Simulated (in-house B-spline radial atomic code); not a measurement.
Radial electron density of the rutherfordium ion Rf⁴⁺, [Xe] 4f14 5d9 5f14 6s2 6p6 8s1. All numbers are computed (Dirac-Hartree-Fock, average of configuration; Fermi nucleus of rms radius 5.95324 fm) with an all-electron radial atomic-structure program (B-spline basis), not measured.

Columns: r (bohr), 4πr²n(r) (electrons per bohr), bar.

```
0.000192    5.404 #
0.000245    7.705 ##
0.000312    10.79 ##
0.000397    14.89 ###
0.000506    20.37 ####
0.000644    27.49 ######
 0.00082     36.7 ########
 0.00104    48.15 ##########
 0.00133    62.83 #############
 0.00169    79.99 #################
 0.00216    100.2 #####################
 0.00275    121.7 ##########################
  0.0035    142.8 ##############################
 0.00445    160.9 ##################################
 0.00567    172.7 #####################################
 0.00722    175.3 #####################################
  0.0092    168.4 ####################################
  0.0117    156.9 #################################
  0.0149    150.1 ################################
   0.019    157.9 ##################################
  0.0242    180.9 ######################################
  0.0308    203.5 ###########################################
  0.0392    203.9 ###########################################
  0.0499    181.5 #######################################
  0.0636    169.8 ####################################
   0.081    191.5 #########################################
   0.103      207 ############################################
   0.131    173.5 #####################################
   0.167    138.5 #############################
   0.213    152.2 ################################
   0.271    148.6 ################################
   0.345    94.67 ####################
    0.44    60.09 #############
    0.56    58.27 ############
   0.713    49.01 ##########
   0.908    32.73 #######
    1.16    19.82 ####
    1.47    10.19 ##
    1.87    3.687 #
    2.39   0.8026 
    3.04  0.07725 
    3.87   0.2102 
    4.93   0.3342 
    6.28   0.1477 
       8  0.01979 
    10.2 0.0006819 
      13 4.632e-06 
    16.5 5.035e-09
```

On this grid the curve has 5 maxima, near 0.00722, 0.0392, 0.103, 0.213, 4.93 bohr.

The 5d3/2 radial function P(r) = rR(r), positive near the nucleus, with its small component Q(r) (sign convention: Q ≈ (P' + κP/r)/2c):

| r (bohr) | P | Q |
| --- | --- | --- |
| 0.00275 | 0.0014 | 0.003927 |
| 0.00445 | 0.004085 | 0.008915 |
| 0.00722 | 0.01225 | 0.01945 |
| 0.0117 | 0.03639 | 0.03938 |
| 0.019 | 0.1029 | 0.07089 |
| 0.0308 | 0.2552 | 0.1037 |
| 0.0499 | 0.4933 | 0.1031 |
| 0.081 | 0.5658 | 0.03222 |
| 0.131 | -0.02582 | -0.05539 |
| 0.213 | -0.8166 | -0.03539 |
| 0.345 | 0.002763 | 0.03658 |
| 0.56 | 1.387 | 0.02483 |
| 0.908 | 0.9194 | -0.0009255 |
| 1.47 | 0.1663 | -0.00119 |
| 2.39 | 0.007402 | -6.812e-05 |

Time and hardware: the run behind this took 1.9 s on one thread (processor not recorded).
